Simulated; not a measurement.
Gas-phase electronic energies from the program, PBE0-D4/def2-TZVP geometries. CCSD(T)/CBS adds triple-zeta CCSD(T) − MP2 to the extrapolated MP2 energy (def2 sets, frozen cores). This one scheme is used for every species. DFT in def2-TZVPP. B3LYP here is the variant with VWN-RPA as its local correlation; programs differ in this. For Ga outer-core shells are correlated without core-valence functions, which leaves a few kJ/mol of doubt a bond. Scalar relativity is left out up to krypton. Each species was taken in one conformer, which may not be the lowest. Close contacts that the SMILES don't draw, and that count in the energies: O···Ga 2.33 Å in `C[B]([GaH2])CO`.

Reaction (substitution at a C–B bond): `C[B]([GaH2])CO` + `BN` → `BNCO` + `C[BH][GaH2]`

`C[B]([GaH2])CO`:

```xyz
13

C    -1.026    1.678   -0.457
B    -0.220    0.441    0.026
Ga    0.776   -0.272    1.727
C     0.086   -0.793   -0.898
O     1.044   -1.596   -0.171
H    -0.267    2.431   -0.721
H    -1.638    1.522   -1.350
H    -1.633    2.145    0.322
H     0.023   -1.235    2.734
H     2.254    0.108    2.124
H    -0.857   -1.344   -1.038
H     0.474   -0.559   -1.898
H     0.984   -2.527   -0.401
```

`BN`:

```xyz
6

B    -0.125    0.563    0.365
N     0.129   -0.579   -0.375
H     0.661    0.900    1.201
H    -1.126    1.184    0.148
H    -0.488   -0.920   -1.093
H     0.949   -1.148   -0.246
```

`BNCO`:

Cartesian coordinates in Å:
```
B -0.728 1.131 -0.813
N -0.631 -0.061 -0.110
C 0.574 -0.807 0.139
O 0.896 -0.875 1.502
H 0.269 1.604 -1.278
H -1.798 1.651 -0.932
H -1.452 -0.476 0.307
H 1.371 -0.342 -0.452
H 0.458 -1.846 -0.180
H 1.042 0.022 1.817
```

`C[BH][GaH2]`:

Cartesian coordinates in Å:
```
C 0.025 1.368 -0.436
B 0.103 -0.178 -0.598
Ga -0.189 -1.580 0.909
H -0.347 1.883 -1.325
H 1.084 1.671 -0.354
H -0.479 1.752 0.452
H 0.420 -0.586 -1.686
H 0.969 -2.061 1.868
H -1.586 -2.267 1.171
```

| level | ΔE (eV) |
| --- | --- |
| r2SCAN-D4 | 0.67 |
| PBE0-D4 | 0.63 |
| B3LYP-D4 | 0.60 |
| r2SCAN0-D4 | 0.66 |
| revPBE | 0.54 |
| CCSD/def2-TZVPP | 0.61 |
| CCSD(T)/def2-TZVPP | 0.63 |
| HF/CBS(def2) | 0.42 |

(1) What does CCSD(T)/CBS give? (An estimate is asked.)

Largest T1 diagnostic among the species: 0.013.

Results:

(1) The calculation gave: +0.64 eV. The listed levels differ from it by 0.03, -0.01, -0.04, 0.02, -0.10, -0.03, -0.01, -0.22 eV.

The D4 term adds +0.06 eV with B3LYP and +0.03 eV with PBE0; it sums over pairs of atoms, weighted by their polarisabilities, and B3LYP, whose exchange is more repulsive, gets the larger term. In def2-TZVPP, CCSD(T) changes the Hartree–Fock value by +0.19 eV (the triples alone add +0.02 eV) and MP2 changes it by +0.22 eV. Leaving LDA and LC-ωPBE aside and taking each functional with its dispersion term where it has one, the values, not all of them listed here, spread over 0.09 eV, from B2PLYP to B97M-V. LDA lies +0.11 eV from PBE without D4.

CCSD(T)/CBS has its own doubt, a few kJ/mol and more with outer-core shells, so smaller differences from it don't rank the levels.

Wall-clock times of runs on species here (6 to 13 atoms): PBE0-D4/def2-TZVPP single point (4 runs), 0.65 to 2.9 s each on 2 threads, plus one NVIDIA H100 GPU for one of the runs; r2SCAN0-D4/def2-TZVPP single point (4 runs), 1.1 to 4.6 s each on 2 threads, plus one NVIDIA H100 GPU for one of the runs; r2SCAN-D4/def2-TZVPP single point (4 runs), 1.1 to 4.8 s each on 2 threads, plus one NVIDIA H100 GPU for one of the runs; CCSD(T)/def2-TZVPP single point (4 runs), 2.1 to 78 s each on 2 threads, plus one NVIDIA H100 GPU for 2 of the runs; B97M-V/def2-TZVPP single point (4 runs), 1.8 to 9.5 s each on 2 threads, plus one NVIDIA H100 GPU for one of the runs; PBE0-D4/def2-TZVP vibrational analysis (4 runs), 9 s to 1.9 min each on 2 threads, plus one NVIDIA H100 GPU for one of the runs. They ran on AMD EPYC 7R13 or Arm Neoverse V1 (where recorded). Some hosts and some GPUs were shared, so the times are rough. The program was a development build.
